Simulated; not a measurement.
Pulling on the Se1–H2 bond in hydrogen selenide (SMILES [SeH2]) (multiplicity 1 held, fragments rigid). Energies count from the point at 1.470 Å.
Geometry at that point (charge 0, multiplicity 1):
```xyz
3

Se     0.00007     0.05706     0.00249
H     -1.05251    -0.96889    -0.03820
H      1.05017    -0.97107    -0.04639
```

R- and RO- levels are restricted; in cc, def2 and unpolarised 6-31G sets they are followed outwards from rest. Active spaces are followed from a long bond inwards. Levels need not reach the same state.

Correlated levels freeze the cores. Filled d and f shells under p-block atoms count as core.

The values were computed with an electronic-structure code. Values without a source in brackets are computed.

R-PBE/cc-pVTZ gives 116.61 kcal/mol for the energy at R = 4.705 Å.

How do the other levels lie against it? Give each less PBE: R-r2SCAN/cc-pVTZ, R-B3LYP/cc-pVTZ, R-wB97X-V/cc-pVTZ, R-MP2/cc-pVTZ, R-CCSD(T)/cc-pVTZ, SC-NEVPT2 on CASSCF(4,3)/cc-pVTZ, FIC-MRCISD+Q on CASSCF(4,3)/cc-pVTZ.

R-r2SCAN/cc-pVTZ 9.21; R-B3LYP/cc-pVTZ 10.52; R-wB97X-V/cc-pVTZ 44.23; R-MP2/cc-pVTZ -14.37; R-CCSD(T)/cc-pVTZ -41.77; SC-NEVPT2 on CASSCF(4,3)/cc-pVTZ -36.78; FIC-MRCISD+Q on CASSCF(4,3)/cc-pVTZ -33.71 kcal/mol. 3 of 7 lie above PBE; the widest gap is to R-wB97X-V/cc-pVTZ. At this distance restricted coupled cluster has broken down: the triples correction overshoots and pulls R-CCSD(T) below both multireference levels, so its value shows a failure of the method and is not the bond's true energy.

Doubts at one or more of the structures used: a restricted determinant that unrestricted orbitals would lower (R-PBE/cc-pVTZ, R-r2SCAN/cc-pVTZ, R-B3LYP/cc-pVTZ, R-wB97X-V/cc-pVTZ, R-MP2/cc-pVTZ, R-CCSD(T)/cc-pVTZ); other coupled-cluster roots lie near (R-CCSD(T)/cc-pVTZ); T1 above 0.05 (R-CCSD(T)/cc-pVTZ); active orbitals that take no part (SC-NEVPT2 on CASSCF(4,3)/cc-pVTZ, FIC-MRCISD+Q on CASSCF(4,3)/cc-pVTZ).
